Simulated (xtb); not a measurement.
Br2Ge, triplet, at a GFN2-xTB geometry (the spin is typed, not shown lowest); xtb 6.7.1 with GFN2-xTB.

A correct input:

The xtb input:
```
$ xtb mol.xyz --gfn 2 --chrg 0 --uhf 2 --json

# file mol.xyz
3

Ge     0.01662620     0.00626078     1.00353305
Br     1.08727208    -1.65040649    -0.46661885
Br    -1.10247318     1.64468236    -0.45089707
```

It converges to -10.10309 Eh.

Edit:
```diff
-$ xtb mol.xyz --gfn 2 --chrg 0 --uhf 2 --json
+$ xtb mol.xyz --gfn 2 --chrg 0 --uhf 3 --json
```

### Question
What happens when this is run?

### Answer
--uhf was given the multiplicity, not the number of unpaired electrons. The program accepts it and gives the same energy as the correct input, -10.10309 Eh, so here the slip does no harm.

Edit:
```diff
 # file mol.xyz
-3
+2
```

### Question
What happens when this is run?

### Answer
The first line of the XYZ file counts one atom too few. The run ends without an error, but with the wrong result: -6.02577 Eh against -10.10309 Eh for the correct input (4.08 Eh). Signs: gap 0.00 eV in place of 1.99 eV; gradient norm 0.028 Eh/bohr in place of 0.000 Eh/bohr.

Edit:
```diff
-Ge     0.01662620     0.00626078     1.00353305
+Ge    0.01662620    0.00626078
```

### Question
What happens when this is run?

### Answer
The z coordinate of atom 1 was lost. The program stops before any SCF cycle: `-1- Error: Could not parse coordinates from xyz file`.

Edit:
```diff
 # file mol.xyz
-3
+4
+Ge    0.01662620    0.00626078    1.00353305
```

### Question
What happens when this is run?

### Answer
The line of atom 1 was pasted twice. The program stops before any SCF cycle: `-1- Found *very* short distance of  0.000E+00 for Ge1-Ge2`.
